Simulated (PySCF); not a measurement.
hexa-1,5-dien-3-yne (C6H6), SMILES C(C=C)#CC=C. Atoms are numbered in the order given.

```xyz
12

C      0.0000     2.8118     0.6721
C      0.0000     2.0283    -0.4186
C      0.0000     0.6100    -0.3941
C      0.0000    -0.6100    -0.3941
C      0.0000    -2.0283    -0.4186
C      0.0000    -2.8118     0.6721
H      0.0000     3.9000     0.5776
H      0.0000     2.3865     1.6788
H      0.0000     2.4930    -1.4123
H      0.0000    -2.4930    -1.4123
H      0.0000    -2.3865     1.6788
H      0.0000    -3.9000     0.5776
```

Coordinates come from a PBE0-D3(BJ)/def2-SVP optimisation.

Two levels are set side by side: PBE/pcSseg-1 (PySCF) and PBE0/pcSseg-1 (PySCF). GIAO shifts against TMS (¹H), TMS (¹³C) at the same level; non-relativistic, no solvent, atoms listed together averaged. Differences are taken from unrounded values.

```json
[
 {"quantity": "δ(¹³C) of C1, C6 (ppm)", "PBE0": "139.3", "PBE": "136.4", "PBE minus PBE0": "-2.9"},
 {"quantity": "δ(¹³C) of C2, C5 (ppm)", "PBE0": "127.8", "PBE": "125.9", "PBE minus PBE0": "-1.9"},
 {"quantity": "δ(¹³C) of C3, C4 (ppm)", "PBE0": "100.8", "PBE": "103.3", "PBE minus PBE0": "2.5"},
 {"quantity": "δ(¹H) of H9, H10 (ppm)", "PBE0": "6.40", "PBE": "6.42", "PBE minus PBE0": "0.02"}
]
```

Rough cost on one machine, each run with all the roots and properties that it gave: PBE0 against PBE within a factor of 2.
